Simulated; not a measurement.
Program: an electronic-structure code. Geometries: PBE0-D4/def2-TZVP. ΔE: electronic, gas phase. CCSD(T)/CBS adds triple-zeta CCSD(T) − MP2 to the extrapolated MP2 energy (def2 sets, frozen cores). Functionals use def2-TZVPP. Scalar relativity is left out up to krypton. One conformer a species, not always the lowest.

`FC(F)(F)C1=CC(C(F)(F)F)=[O+][Zn-]([Cl])[O]1` + `CCB(F)Cl` → `C[CH2][Zn][Cl]` + `F[B-]1(Cl)OC(C(F)(F)F)=CC(C(F)(F)F)=[O+]1`  (redistribution)

`FC(F)(F)C1=CC(C(F)(F)F)=[O+][Zn-]([Cl])[O]1`:

```xyz
16

F    -2.059   -2.702    0.587
C    -1.073   -2.075    1.221
F    -1.595   -1.414    2.252
F    -0.230   -2.988    1.697
C    -0.333   -1.146    0.243
C    -0.280    0.216    0.522
C     0.371    1.116   -0.315
C     0.384    2.607    0.065
F     1.639    3.022    0.210
F    -0.267    2.846    1.201
F    -0.188    3.322   -0.899
O     0.978    0.877   -1.388
Zn    1.159   -0.895   -2.165
Cl    2.093   -1.615   -3.907
O     0.160   -1.756   -0.738
H    -0.758    0.585    1.414
```

`CCB(F)Cl`:

```xyz
10

C     0.867   -0.646    0.646
C    -0.168   -0.324   -0.424
B    -0.832    1.080   -0.316
F    -0.514    1.932    0.640
Cl   -2.052    1.616   -1.468
H     1.692    0.068    0.630
H     0.429   -0.610    1.646
H     1.287   -1.644    0.504
H     0.266   -0.403   -1.429
H    -0.975   -1.068   -0.430
```

`C[CH2][Zn][Cl]`:

```xyz
9

C    -1.090   -0.047   -0.459
C     0.095    0.598    0.254
Zn    1.648   -0.544    0.472
Cl    3.337   -1.790    0.709
H    -1.928    0.652   -0.546
H    -1.461   -0.926    0.074
H    -0.834   -0.369   -1.472
H     0.428    1.491   -0.284
H    -0.195    0.937    1.253
```

`F[B-]1(Cl)OC(C(F)(F)F)=CC(C(F)(F)F)=[O+]1`:

Cartesian coordinates in Å:
```
F -2.296 1.155 -1.850
B -1.041 0.760 -1.613
Cl 0.116 0.888 -3.006
O -1.063 -0.690 -1.153
C -0.268 -1.110 -0.262
C -0.292 -2.628 -0.078
F 0.562 -3.004 0.870
F -1.511 -3.020 0.271
F 0.044 -3.225 -1.212
C 0.525 -0.295 0.525
C 0.290 1.062 0.401
C 0.917 2.076 1.359
F -0.037 2.710 2.030
F 1.719 1.472 2.231
F 1.625 2.964 0.676
O -0.479 1.579 -0.461
H 1.188 -0.694 1.274
```

CCSD(T)/CBS gives +29.7 kJ/mol.

Question: Another level gave +18.7 kJ/mol. Which?
A. revPBE-D4/def2-TZVPP
B. CCSD/def2-TZVPP
C. MP2/def2-TZVPP
D. r2SCANh-D4/def2-TZVPP

Answer: D. r2SCANh-D4 18.7, MP2/def2-TZVPP 12.4, CCSD/def2-TZVPP 29.0, revPBE-D4 4.7 kJ/mol.

Largest T1 diagnostic among the species: 0.015.

The D4 term adds −3.4 kJ/mol with B3LYP and −2.1 kJ/mol with PBE0; it sums over pairs of atoms, weighted by their polarisabilities, and B3LYP, whose exchange is more repulsive, gets the larger term. From BLYP to BHLYP (50 % exact exchange), in def2-TZVPP and without D4, ΔE moves by +19.5 kJ/mol. At CCSD(T), def2-SVP lies +22.3 kJ/mol from the extrapolated value and def2-TZVPP −6.9 kJ/mol.

B3LYP here is the variant with VWN-RPA as its local correlation; programs differ in this.

Wall times of runs on species here (9 to 17 atoms): revPBE-D4/def2-TZVPP single point (4 runs), 1.4 to 2.3 s each on 4 to 11 threads, plus one NVIDIA H100 GPU for 2 of the runs; PBE-D4/def2-TZVPP single point (4 runs), 1.7 to 2.9 s each on 4 to 11 threads, plus one NVIDIA H100 GPU for 2 of the runs; r2SCANh-D4/def2-TZVPP single point (4 runs), 2.6 to 4.1 s each on 4 to 11 threads, plus one NVIDIA H100 GPU for 2 of the runs; CCSD(T)/def2-SVP single point (2 runs), 2.7 to 6.5 s each on 4 to 11 threads, plus one NVIDIA H100 GPU for one of the runs; CCSD(T)/def2-TZVPP single point (2 runs), 81 to 91 s each on 4 to 11 threads, plus one NVIDIA H100 GPU for one of the runs; PBE0-D4/def2-TZVP vibrational analysis (3 runs), 88 s to 1.7 min each on 4 to 11 threads, plus one NVIDIA H100 GPU for one of the runs. They ran on AMD EPYC 7R13 or Arm Neoverse V2. The hosts were shared with other jobs. The program was a development build.
